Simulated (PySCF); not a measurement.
AlMe2(acnac), C7H14AlNO.
Geometry (PBE0-D3(BJ)/def2-SVP, Å), atoms numbered from 1 in this order:
```xyz
24
C7H14AlNO angstrom
Al     1.1798    0.1428    0.8899
C      0.9102    0.2080    2.8373
H     -0.1578    0.2507    3.1109
H      1.3957    1.0919    3.2861
H      1.3396   -0.6732    3.3461
C      3.0056    0.1594    0.1607
H      3.0186    0.1661   -0.9425
H      3.5905   -0.7189    0.4866
H      3.5676    1.0477    0.4974
O      0.1312    1.4145    0.0552
C     -0.8928    1.2731   -0.6998
C     -1.5129    2.5484   -1.1787
C     -1.4223    0.0408   -1.0751
C     -0.8908   -1.2066   -0.6712
C     -1.5615   -2.4599   -1.1588
N      0.1578   -1.3199    0.1164
H     -2.3799    2.3819   -1.8293
H     -1.8170    3.1482   -0.3068
H     -0.7542    3.1363   -1.7178
H     -2.2954    0.0341   -1.7258
H     -2.3662   -2.2472   -1.8725
H     -1.9898   -3.0106   -0.3061
H     -0.8264   -3.1207   -1.6441
H      0.4127   -2.2873    0.3016
```

Definitions: NICS(0) = −σiso at the ring centroid; NICS(1) = −σiso and NICS(1)zz = −σzz at ±1 Å along the ring normal z. Level: GIAO B3LYP/pcSseg-1 (pcSseg-2 on Al) (PySCF, non-relativistic, gas phase) on the PBE0-D3(BJ)/def2-SVP geometry, one conformer.

Ring bond lengths (Å): Al1–O10 1.848, O10–C11 1.280, C11–C13 1.393, C13–C14 1.415, C14–N16 1.316, N16–Al1 1.945.

**Question.** Give the NICS values of each ring in ppm.

**Answer.** 
| ring | type | NICS(0) | NICS(1), two faces | NICS(1)zz, two faces | rms pucker (Å) | centre to ring atoms, mean (Å) |
| --- | --- | --- | --- | --- | --- | --- |
| Al1–O10–C11–C13–C14–N16 | 6-membered ring with Al, N and O | 2.1 | -0.2 / -0.1 | 3.3 / 3.3 | 0.01 | 1.52 |

**Question.** What can be read from them?

**Answer.** 
- Al1–O10–C11–C13–C14–N16: mean NICS(1)zz 3.3 ppm, deshielded. Al1 has four or more neighbours, and the NICS criterion for π rings isn't applied.

**Question.** What is the mean of the two in-plane components of NICS at the first NICS(1) probe listed for ring Al1–O10–C11–C13–C14–N16, 1 Å off the ring?

**Answer.** The isotropic value is a third of the trace: (3 × -0.2 − (3.3))/2 = -1.9 ppm.

**Question.** How shielded are the nuclei of the rings and their hydrogens (means over atoms taken as equivalent)?

**Answer.** 
| atoms | environment | σ isotropic (ppm) | principal values of the symmetric part, first atom (ppm) |
| --- | --- | --- | --- |
| Al1 | aluminium bonded to 2 C, N and O | 405.7 | 342.6, 362.2, 512.4 |
| O10 | oxygen bonded to Al and C | 37.5 | -146.0, -82.9, 341.4 |
| C11 | carbon bonded to 2 C and O | -14.0 | -113.2, -31.6, 102.8 |
| C13 | carbon bonded to 2 C and H | 77.9 | -17.6, 124.7, 126.4 |
| C14 | carbon bonded to 2 C and N | -0.3 | -92.1, -44.9, 136.2 |
| N16 | nitrogen bonded to Al, C and H | 70.1 | -78.5, 91.2, 197.6 |
| H20 | hydrogen on carbon | 26.53 | 23.6, 24.7, 31.3 |
| H24 | hydrogen on nitrogen | 26.13 | 23.1, 25.7, 29.5 |

**Question.** How do the values depend on the level or the medium?

**Answer.** 
| level | NICS(0), Al1–O10–C11–C13–C14–N16 | mean NICS(1)zz, Al1–O10–C11–C13–C14–N16 |
| --- | --- | --- |
| B3LYP/pcSseg-1 (pcSseg-2 on Al), gas | 2.1 | 3.3 |
| PBE/pcSseg-1 (pcSseg-2 on Al), gas | 2.3 | 3.8 |
| PBE0/pcSseg-1 (pcSseg-2 on Al), gas | 2.1 | 3.3 |

The geometry is the same throughout.

Wall-clock times with 24 atoms in the input: B3LYP/pcSseg-1 Al:pcSseg-2 NMR shielding, 42 s; PBE/pcSseg-1 Al:pcSseg-2 NMR shielding, 54 s; PBE0/pcSseg-1 Al:pcSseg-2 NMR shielding, 58 s. They ran on 2 threads of Intel Xeon Platinum 8375C. The times give a sense of scale, and aren't a controlled comparison. The hosts were shared, so the times are rough.
